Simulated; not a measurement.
C2H6GaI⁺, that is GaMe2I with one electron fewer. Total charge 1; doublet. Geometry r2SCAN-D4/def2-SVP; atoms count from 1.

```xyz
10

Ga   -0.033    0.533   -0.326
C    -1.677   -0.167    0.563
H    -1.570    0.133    1.617
H    -1.639   -1.259    0.446
H    -2.558    0.285    0.090
C     1.714   -0.420   -0.201
H     1.676   -1.177   -1.000
H     1.741   -0.882    0.795
H     2.522    0.306   -0.358
I    -0.177    2.647   -1.627
```

In the def2 sets I takes a core potential; there is no spin–orbit coupling.

(1) Estimate the Mulliken populations from the PBE0/def2-TZVP orbitals of the program.

(2) Where does the spin sit?

(3) And the Mayer bond orders between bonded heavy atoms (over 0.3)?

## Answers

(1) 
```tsv
atom	charge (e)	spin (α − β)
Ga1	0.49	-0.01
C2	-0.43	0.23
H3	0.20	0.00
H4	0.20	0.00
H5	0.20	0.00
C6	-0.44	0.22
H7	0.20	0.00
H8	0.20	0.00
H9	0.20	0.00
I10	0.19	0.55
```
Mulliken values and Mayer orders depend strongly on the basis.

(2) Summed by element: Ga -0.01, C 0.45, H 0.00, I 0.55, of 1 unpaired in all. Largest on single atoms: I10 0.55, C2 0.23, C6 0.22.

(3) Ga1–C2 0.89 (2.00 Å); Ga1–C6 0.90 (1.99 Å); Ga1–I10 1.10 (2.49 Å).
